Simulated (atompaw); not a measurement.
## What one change does to a pseudopotential (Th, PAW (atompaw))

Th (Z = 90), PAW, made with atompaw 4.2.0.5 (PBE, scalar-relativistic). Core [Xe] 4f14 5d10, reference 5f0 6s2 6p6 6d2 7s0 7p0 (charge +2). Waves: 6s (bound): rc 2.75 bohr; 7s (bound, empty): rc 3.00 bohr; 6p (bound): rc 2.40 bohr; 7p (bound, empty): rc 3.00 bohr; 6d (bound): rc 3.00 bohr; 6d channel at 0.1 Ry: rc 3.00 bohr; 5f (bound, empty): rc 3.00 bohr; 5f channel at 0.35 Ry: rc 2.20 bohr. Local part: bessel scheme, radius 2.80 bohr. Core correction: smooth core density matched at 2.95 bohr. Augmentation charge: sinc compensation charge, radius 2.50 bohr; PAW radius 3.00 bohr; waves and projectors: custom polynom2 7 10 vanderbiltortho.

All-electron outer shells of the reference configuration (PBE, scalar-relativistic, ld1.x):

```json
{"shell": "5p", "level (eV)": "-203.57", "outermost node (bohr)": "0.42", "outermost maximum (bohr)": "0.73"}
{"shell": "5d", "level (eV)": "-103.88", "outermost node (bohr)": "0.44", "outermost maximum (bohr)": "0.83"}
{"shell": "6s", "level (eV)": "-58.80", "outermost node (bohr)": "0.81", "outermost maximum (bohr)": "1.42"}
{"shell": "6p", "level (eV)": "-36.16", "outermost node (bohr)": "0.92", "outermost maximum (bohr)": "1.67"}
{"shell": "5f", "level (eV)": "-16.62", "outermost node (bohr)": "0.46", "outermost maximum (bohr)": "1.15"}
{"shell": "7s", "level (eV)": "-14.99", "outermost node (bohr)": "1.80", "outermost maximum (bohr)": "3.28"}
{"shell": "6d", "level (eV)": "-14.90", "outermost node (bohr)": "1.12", "outermost maximum (bohr)": "2.31"}
{"shell": "7p", "level (eV)": "-10.27", "outermost node (bohr)": "2.21", "outermost maximum (bohr)": "4.16"}
```

Change: all radii scaled by about 1.13 (s 3.10, p 2.70, d 3.38, f 3.38 bohr); local potential bessel scheme, radius 3.16 bohr; augmentation sinc compensation charge, radius 2.82 bohr; PAW radius 3.38 bohr; waves and projectors: custom polynom2 7 10 vanderbiltortho; core correction smooth core density matched at 3.32 bohr.

Cutoffs: the cutoffs (Ry, on a coarse ladder) from which the occupation-weighted sum of valence levels, in a spherical-Bessel basis at the reference potential, stays within 10 and 1 mRy of its value at 400 Ry; they do not see the model core or the augmentation charge, which bear on the density cutoff.

**Question.** What does the change do?

**Answer.** The potential gets harder (25 Ry and 45 Ry → 35 Ry and 70 Ry); neither file shows a bound ghost.

| quantity | base | changed |
| --- | --- | --- |
| cutoff, loose | 25 Ry | 35 Ry |
| cutoff, tight | 45 Ry | 70 Ry |
| loose cutoff by channel (10 mRy a level) | s 8 Ry, p 15 Ry, d 10 Ry | s 6 Ry, p 18 Ry, d 8 Ry |
| bound ghosts | none | none |
| lowest overlap eigenvalue by channel | s 0.58, p 0.47, d 0.87, f 1.00 | s 0.55, p 0.63, d 0.86, f 1.00 |

 The cutoffs see the waves, projectors and local potential, not the compensation charge or the core.

Time and hardware: two timed runs behind this needed 12 s of wall time each, on one thread (processor not recorded).
